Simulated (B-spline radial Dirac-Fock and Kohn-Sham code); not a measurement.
The computed values come from a radial B-spline solver: multi-electron Dirac-Fock with separately optimised hole states, Breit and Lamb-shift corrections added in first order. Free neutral atoms.

**Question.** Order these X-ray lines by photon energy, lowest first.
A. Cf Lℓ
B. Pm Lβ15
C. Os Lγ3
D. Tb Lβ7
E. Au Lγ2
F. Ce Lγ4

**Answer.** B (6329.0 eV), F (6538.1 eV), D (7461.1 eV), C (12499.7 eV), A (13137.2 eV), E (13712.6 eV).
